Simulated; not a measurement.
All-electron atom: the seaborgium ion Sg36+ in [Xe] 4f14 6s2 (not the ground configuration).

Calculated with a radial shooting solver on a logarithmic mesh with Libxc functionals: Dirac Kohn-Sham, PBE, spin-unpolarised, spherical densities, point nucleus.

Energy parts (eV):
part                       energy
total                 -1093984.74
kinetic                1503369.26
electron-nucleus      -2889634.01
Hartree                 308035.64
exchange-correlation    -15755.62

Orbitals (lengths in bohr, moments of r in powers of bohr; <r^-3> diverges for s and p1/2):
\begin{tabular}{lrrrrr}
orbital & occ. & eigenvalue (eV) & <r^2> & <1/r> & <r^-3> \\ \hline
1s1/2 & 2 & -167148.3 & 0.0001687 & 165.8 & - \\
2s1/2 & 2 & -34046.65 & 0.002426 & 43.45 & - \\
2p1/2 & 2 & -32972.74 & 0.001610 & 43.14 & - \\
2p3/2 & 4 & -24975.60 & 0.002763 & 26.91 & 59900 \\
3s1/2 & 2 & -9840.662 & 0.01587 & 15.40 & - \\
3p1/2 & 2 & -9363.116 & 0.01404 & 15.23 & - \\
3p3/2 & 4 & -7446.821 & 0.02000 & 10.90 & 15910 \\
3d3/2 & 4 & -6755.007 & 0.01472 & 10.80 & 2872 \\
3d5/2 & 6 & -6406.487 & 0.01625 & 10.09 & 2004 \\
4s1/2 & 2 & -3535.733 & 0.07096 & 6.615 & - \\
4p1/2 & 2 & -3313.801 & 0.06949 & 6.482 & - \\
4p3/2 & 4 & -2769.799 & 0.09314 & 5.009 & 4642 \\
4d3/2 & 4 & -2438.672 & 0.08867 & 4.849 & 815.9 \\
4d5/2 & 6 & -2345.041 & 0.09537 & 4.599 & 551.9 \\
4f5/2 & 6 & -1912.151 & 0.08175 & 4.391 & 149.2 \\
4f7/2 & 8 & -1884.632 & 0.08462 & 4.298 & 136.8 \\
5s1/2 & 2 & -1644.034 & 0.2547 & 3.224 & - \\
5p1/2 & 2 & -1545.000 & 0.2626 & 3.127 & - \\
5p3/2 & 4 & -1366.569 & 0.3310 & 2.596 & 1580 \\
5d3/2 & 0 & -1219.768 & 0.3502 & 2.464 & 269.5 \\
5d5/2 & 0 & -1189.021 & 0.3692 & 2.375 & 183.9 \\
6s1/2 & 2 & -950.4392 & 0.7073 & 1.877 & - \\
6p1/2 & 0 & -902.3402 & 0.7408 & 1.824 & - \\
6p3/2 & 0 & -823.3138 & 0.8877 & 1.585 & 718.5 \\
7s1/2 & 0 & -622.4560 & 1.599 & 1.238 & - \\
\end{tabular}

The highest occupied level is 6s1/2 at -950.44 eV. The configuration is held as typed, so some empty levels lie below it. The density falls to 0.001 e/bohr^3 at r = 1.56 bohr. Summed over all electrons, <r^2> = 6.837 bohr^2, which gives a Langevin (diamagnetic) susceptibility term of -5.41 x 10^-6 cm^3/mol.

Timing: the run behind this needed 0.3 s of wall time on one thread (processor not recorded).
